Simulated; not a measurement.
Values are calculated unless marked as measured or tabulated.
The phosphorus ion P2+, 13 electrons, occupied as [Ne] 3s2 3p0.75 3d0.25 (fractional occupations, a model configuration).

Level of theory: scalar-relativistic Kohn-Sham, PBE, spin-unpolarised, spherical densities, point nucleus (a radial shooting solver on a logarithmic mesh with Libxc functionals).

Energy parts (hartree):
part                      energy
total                 -340.72802
kinetic                341.84740
electron-nucleus      -801.68788
Hartree                141.47072
exchange-correlation   -22.35825

Orbitals (lengths in bohr, moments of r in powers of bohr; <r^-3> diverges for s and p1/2; r(90%) holds 90 % of the orbital's charge):
| orbital | occ. | eigenvalue (hartree) | <r^-3> | <r> | r(90%) | <r^4> |
|---|---|---|---|---|---|---|
| 1s | 2 | -77.51890 | - | 0.1036 | 0.185 | 0.0005399 |
| 2s | 2 | -7.28791 | - | 0.5189 | 0.815 | 0.1885 |
| 2p | 6 | -5.47186 | 63.68 | 0.4840 | 0.809 | 0.1886 |
| 3s | 2 | -1.26289 | - | 1.738 | 2.59 | 19.05 |
| 3p | 0.75 | -0.90574 | 5.570 | 1.963 | 2.98 | 33.28 |
| 3d | 0.25 | -0.45258 | 0.2397 | 2.653 | 4.22 | 129.6 |
| 4s | 0 | -0.40838 | - | 4.242 | 6.08 | 590.0 |
| 4p | 0 | -0.31685 | 1.218 | 4.890 | 7.05 | 1061 |

The highest occupied level is 3d at -12.315 eV. Summed over all electrons, <r^2> = 14.82 bohr^2, which gives a Langevin (diamagnetic) susceptibility term of -11.7 x 10^-6 cm^3/mol.

Time and hardware: the run behind this needed 0.08 s of wall time on one thread (processor not recorded).
